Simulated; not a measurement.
All-electron atom: Fm+ in [Xe] 4f14 5d9 5f12 6s2 6p6 7s2 (not the ground configuration).

Method: Dirac Kohn-Sham, BLYP, spin-unpolarised, spherical densities, finite nucleus; open shells are shared between the two j in proportion to 2j + 1; Fermi nuclear charge, rms radius 5.89 fm (estimated from 0.836 A^(1/3) + 0.57 fm); computed with a radial shooting solver on a logarithmic mesh with Libxc functionals.

Energy parts (Ry):
| part | energy |
|---|---|
| total | -69754.6902 |
| kinetic | 89780.0673 |
| electron-nucleus | -184012.0657 |
| Hartree | 25600.3895 |
| exchange-correlation | -1123.0813 |

Orbitals (lengths in bohr, moments of r in powers of bohr; r(max) is where P^2 peaks):
[
 {"orbital": "1s1/2", "occ.": "2", "eigenvalue (Ry)": "-10449.05", "r(max)": "0.006922", "small-component weight": "1.55e-01"},
 {"orbital": "2s1/2", "occ.": "2", "eigenvalue (Ry)": "-2017.313", "r(max)": "0.04254", "small-component weight": "3.72e-02"},
 {"orbital": "2p1/2", "occ.": "2", "eigenvalue (Ry)": "-1954.199", "r(max)": "0.02951", "small-component weight": "3.75e-02"},
 {"orbital": "2p3/2", "occ.": "4", "eigenvalue (Ry)": "-1524.409", "r(max)": "0.03955", "small-component weight": "3.05e-02"},
 {"orbital": "3s1/2", "occ.": "2", "eigenvalue (Ry)": "-523.2239", "r(max)": "0.1207", "small-component weight": "1.29e-02"},
 {"orbital": "3p1/2", "occ.": "2", "eigenvalue (Ry)": "-493.6329", "r(max)": "0.1110", "small-component weight": "1.29e-02"},
 {"orbital": "3p3/2", "occ.": "4", "eigenvalue (Ry)": "-392.4551", "r(max)": "0.1307", "small-component weight": "1.09e-02"},
 {"orbital": "3d3/2", "occ.": "4", "eigenvalue (Ry)": "-345.7639", "r(max)": "0.09981", "small-component weight": "1.08e-02"},
 {"orbital": "3d5/2", "occ.": "6", "eigenvalue (Ry)": "-326.3182", "r(max)": "0.1049", "small-component weight": "1.03e-02"},
 {"orbital": "4s1/2", "occ.": "2", "eigenvalue (Ry)": "-140.3146", "r(max)": "0.2676", "small-component weight": "4.85e-03"},
 {"orbital": "4p1/2", "occ.": "2", "eigenvalue (Ry)": "-126.4833", "r(max)": "0.2626", "small-component weight": "4.75e-03"},
 {"orbital": "4p3/2", "occ.": "4", "eigenvalue (Ry)": "-99.01521", "r(max)": "0.2998", "small-component weight": "3.95e-03"},
 {"orbital": "4d3/2", "occ.": "4", "eigenvalue (Ry)": "-77.14025", "r(max)": "0.2864", "small-component weight": "3.74e-03"},
 {"orbital": "4d5/2", "occ.": "6", "eigenvalue (Ry)": "-72.26256", "r(max)": "0.2967", "small-component weight": "3.55e-03"},
 {"orbital": "4f5/2", "occ.": "6", "eigenvalue (Ry)": "-43.42514", "r(max)": "0.2475", "small-component weight": "3.21e-03"},
 {"orbital": "4f7/2", "occ.": "8", "eigenvalue (Ry)": "-42.07017", "r(max)": "0.2519", "small-component weight": "3.14e-03"},
 {"orbital": "5s1/2", "occ.": "2", "eigenvalue (Ry)": "-33.05522", "r(max)": "0.5439", "small-component weight": "1.69e-03"},
 {"orbital": "5p1/2", "occ.": "2", "eigenvalue (Ry)": "-27.31780", "r(max)": "0.5545", "small-component weight": "1.59e-03"},
 {"orbital": "5p3/2", "occ.": "4", "eigenvalue (Ry)": "-20.16264", "r(max)": "0.6284", "small-component weight": "1.29e-03"},
 {"orbital": "5d3/2", "occ.": "3.6", "eigenvalue (Ry)": "-11.73908", "r(max)": "0.6643", "small-component weight": "1.07e-03"},
 {"orbital": "5d5/2", "occ.": "5.4", "eigenvalue (Ry)": "-10.67423", "r(max)": "0.6873", "small-component weight": "1.00e-03"},
 {"orbital": "5f5/2", "occ.": "5.14286", "eigenvalue (Ry)": "-1.43004", "r(max)": "0.8078", "small-component weight": "5.58e-04"},
 {"orbital": "5f7/2", "occ.": "6.85714", "eigenvalue (Ry)": "-1.27315", "r(max)": "0.8244", "small-component weight": "5.30e-04"},
 {"orbital": "6s1/2", "occ.": "2", "eigenvalue (Ry)": "-5.28646", "r(max)": "1.134", "small-component weight": "4.18e-04"},
 {"orbital": "6p1/2", "occ.": "2", "eigenvalue (Ry)": "-3.54557", "r(max)": "1.224", "small-component weight": "3.38e-04"},
 {"orbital": "6p3/2", "occ.": "4", "eigenvalue (Ry)": "-2.39789", "r(max)": "1.436", "small-component weight": "2.34e-04"},
 {"orbital": "7s1/2", "occ.": "2", "eigenvalue (Ry)": "-0.80895", "r(max)": "2.885", "small-component weight": "5.53e-05"}
]

The highest occupied level is 7s1/2 at -11.006 eV. The density falls to 0.001 e/bohr^3 at r = 4.66 bohr. Summed over all electrons, <r^2> = 73.68 bohr^2, which gives a Langevin (diamagnetic) susceptibility term of -58.4 x 10^-6 cm^3/mol. The electron density at the nucleus is 1.218e+07 e/bohr^3.

The calculation behind this took 0.17 s of wall time on one thread (processor not recorded).
